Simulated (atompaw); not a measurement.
Plane-wave convergence, PAW (atompaw) potential for Pt

| Property | Result |
| --- | --- |
| Element | Pt |
| Generator | atompaw 4.2.0.5 |
| Type | PAW |
| Functional | PBE |
| Relativity | scalar-relativistic |
| Frozen core | [Kr] 4d10 4f14 |
| Valence charge | 18 |
| Reference configuration | 5s2 5p6 5d9 6s1 6p0 |
| Partial waves | 5s (bound): rc 1.30 bohr; 6s (bound): rc 1.85 bohr; 5p (bound): rc 1.85 bohr; 6p (bound, empty): rc 1.80 bohr; 5d (bound): rc 1.85 bohr; 5d channel at 2.05 Ry: rc 1.85 bohr |
| Local potential | troulliermartins scheme with l = 3 at 0 Ry, radius 1.80 bohr |
| Core correction | smooth core density matched at 1.30 bohr |
| Augmentation charge | besselshape compensation charge, radius 1.70 bohr; PAW radius 1.85 bohr; waves and projectors: custom polynom2 7 10 vanderbiltortho |

The pseudo-atom Hamiltonian at the reference potential is diagonalised in spherical Bessel functions j_l(qr) that vanish at 20 bohr, with q² up to the cutoff. All-electron valence levels (Ry): 5s -7.4836, 6s -0.4160, 5p -4.1173, 6p -0.0617, 5d -0.4514.

Question: How do the lowest levels (Ry) of each channel move with the cutoff, and are there ghosts?

Answer:

| cutoff (Ry) | s #1 | s #2 | s #3 | p #1 | p #2 | d #1 | d #2 | f #1 | f #2 | Σ f·Δε (mRy) |
| --- | --- | --- | --- | --- | --- | --- | --- | --- | --- | --- |
| 8 | -6.7122 | -0.3588 | 0.0135 | -3.2591 | -0.0321 | 0.0028 | 0.0769 | 0.1138 | 0.2407 | 10837.2 |
| 15 | -7.4334 | -0.4132 | 0.0093 | -4.0824 | -0.0599 | -0.3759 | 0.0671 | 0.1138 | 0.2407 | 992.0 |
| 30 | -7.4818 | -0.4159 | 0.0091 | -4.1172 | -0.0617 | -0.4510 | 0.0668 | 0.1138 | 0.2407 | 7.8 |
| 45 | -7.4830 | -0.4159 | 0.0091 | -4.1172 | -0.0617 | -0.4511 | 0.0668 | 0.1138 | 0.2407 | 4.1 |
| 60 | -7.4832 | -0.4159 | 0.0091 | -4.1172 | -0.0617 | -0.4512 | 0.0668 | 0.1138 | 0.2407 | 3.0 |
| 90 | -7.4833 | -0.4159 | 0.0091 | -4.1173 | -0.0617 | -0.4512 | 0.0668 | 0.1138 | 0.2407 | 2.3 |
| 140 | -7.4834 | -0.4159 | 0.0091 | -4.1173 | -0.0617 | -0.4513 | 0.0668 | 0.1138 | 0.2407 | 1.1 |
| 200 | -7.4835 | -0.4159 | 0.0091 | -4.1173 | -0.0617 | -0.4513 | 0.0668 | 0.1138 | 0.2407 | 0.4 |
| 400 | -7.4836 | -0.4159 | 0.0091 | -4.1173 | -0.0617 | -0.4514 | 0.0668 | 0.1138 | 0.2407 | 0.0 |

Result: no extra level below or beside the all-electron valence levels (s, p, d, f tested); 10 mRy is reached at 30 Ry and 1 mRy at 160 Ry.

Cost: the atompaw run behind this took 16 s of wall time on one thread (processor not recorded).
